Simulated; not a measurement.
Problem. Coherent X-ray form factor from a spherical all-electron density. All-electron calculation, scalar-relativistic Kohn-Sham, LDA (Slater exchange, Perdew-Zunger correlation), spin-unpolarised, spherical densities, point nucleus. Program: a radial shooting solver on a logarithmic mesh with Libxc functionals.

| sin(theta)/lambda (1/angstrom) | f0 (electrons) |
|---|---|
| 0.05 | 87.147 |
| 0.1 | 83.065 |
| 0.15 | 78.620 |
| 0.2 | 74.317 |
| 0.25 | 70.206 |
| 0.3 | 66.348 |
| 0.4 | 59.505 |
| 0.5 | 53.651 |
| 0.6 | 48.536 |
| 0.8 | 40.173 |
| 1 | 33.846 |
| 1.25 | 27.730 |
| 1.5 | 22.938 |
| 2 | 16.789 |

The species is in the configuration that NIST lists as its ground one. Which atom or ion scatters so?

Solution. Neutral actinium, [Rn] 6d1 7s2. Extrapolating in s^2 from the first two rows gives f0(0) = 88.5, near the electron count 89; among species with that count, the fall with angle is slower the higher Z, and the table is that of Z = 89; from so few rows the species is fixed only to a neighbour or two.

Timing: the run behind this took 0.24 s (wall time) on one thread (processor not recorded).
